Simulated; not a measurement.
hydrogen bromide (HBr), singlet, geometry from GFN2-xTB; the program with BLYP/def2-SVP.

This input is right and runs as meant.

Input for the program:
Input:
```yaml
crystal:
  periodic: [false, false, false]
  atoms:
    - {symbol: Br, position_ang: [-0.00000000, -0.00000000, -0.03893503]}
    - {symbol: H, position_ang: [0.00000000, 0.00000000, 1.36272591]}
basis:
  gaussian:
    orbitals: def2-SVP
hamiltonian:
  xc: blyp
```

It converges to -2574.46366 Eh.

Edit:
```diff
   atoms:
-    - {symbol: Br, position_ang: [-0.00000000, -0.00000000, -0.03893503]}
+    - {symbol: Br, position: [-0.00000000, -0.00000000, -0.03893503]}
```

Q: What does the program do after this edit?

A: position was typed without its unit. The program stops before any SCF cycle: `Error: invalid value for 'crystal.atoms': an atom of a molecule in open space has symbol and position_ang alone`.

Edit:
```diff
 crystal:
-  periodic: [false, false, false]
   atoms:
```

Q: What happens when this is run?

A: periodic was left out. The program stops before any SCF cycle: `Error: YAML parse error: error: line 2 column 3: crystal: missing field 'lattice' (a structure is typed as 'lattice' and 'atoms', a molecule's as 'atoms' in Å alone, or read from a run's directory, 'checkpoint')`.

Edit:
Input:
```diff
-    - {symbol: H, position_ang: [0.00000000, 0.00000000, 1.36272591]}
+    - {symbol: H, position_ang: [0.00000000, 0.00000000, 0.38156325]}
 basis:
```

Q: Predict the outcome of the edited job.

A: Two atoms were placed far too close. The run ends without an error, but with the wrong result: -2569.30678 Eh against -2574.46366 Eh for the correct input (5.16 Eh).

Edit:
```diff
   xc: blyp
+kpoints:
+  mp_grid: {grid: [1, 1, 1]}
```

Q: What happens when this is run?

A: A plane-wave key was typed in a Gaussian-basis run. The program stops before any SCF cycle: `Error: invalid value for 'basis.gaussian': such a run doesn't read kpoints; remove what it names`.
